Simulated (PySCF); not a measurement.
Here is a job for PySCF.
```python
from pyscf import gto, scf, dft

mol = gto.Mole()
mol.atom = '''
    Ge    0.00153259   -0.00969248    1.22657057
    I     1.01567043   -1.73555606   -0.38529276
    I    -1.01659577    1.74140812   -0.35527815
'''
mol.basis = 'def2-svpd'
mol.ecp = {'I': 'def2-svpd'}
mol.verbose = 4
mol.build()

mf = dft.RKS(mol)
mf.xc = 'bhandhlyp'
mf.kernel()
```

Q: Estimate the Mulliken (on the basis functions themselves) charges in atom order that BHANDHLYP/def2-SVPD (PySCF) returns for this input.

A: Ge1 0.41, I2 -0.20, I3 -0.20

Q: Estimate the nuclear repulsion energy that BHANDHLYP/def2-SVPD returns for this input.

A: 411.5623 Eh

Q: Give the dipole moment at the level BHANDHLYP/def2-SVPD.

A: 1.63 D

Q: What is the computed HOMO energy (BHANDHLYP/def2-SVPD)?

A: -8.16 eV
